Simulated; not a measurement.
Cartesian coordinates in Å:
```
B -0.2437 1.7266 -0.6467
Si 0.2383 -0.2115 -0.5415
C 0.2130 -1.0324 1.1286
Cl -1.4056 -0.8638 -1.6529
H 0.1072 2.4039 -1.5662
H -1.0019 2.2004 0.1477
H 1.4529 -0.6265 -1.2919
H -0.7049 -0.7871 1.6665
H 0.2812 -2.1179 1.0298
H 1.0635 -0.6916 1.7266
```

Charge 0, multiplicity 1.

Problem. List the CAM-B3LYP/def2-TZVPP orbital energies in eV (the Gaussian-basis code of the program). (Estimate.)

Solution. Computed: Occupied: -2764.12, -1801.48, -278.61, -258.91, -197.94, -197.82, -197.81, -186.16, -146.00, -101.40, -101.29, -101.26, -24.52, -21.55, -16.90, -14.96, -13.43, -13.26, -11.98, -11.87, -11.15, -11.08, -10.06, -9.36. Lowest empty: -1.31, 1.72, 2.10, 2.65, 2.72, 3.22, 3.46, 3.59.
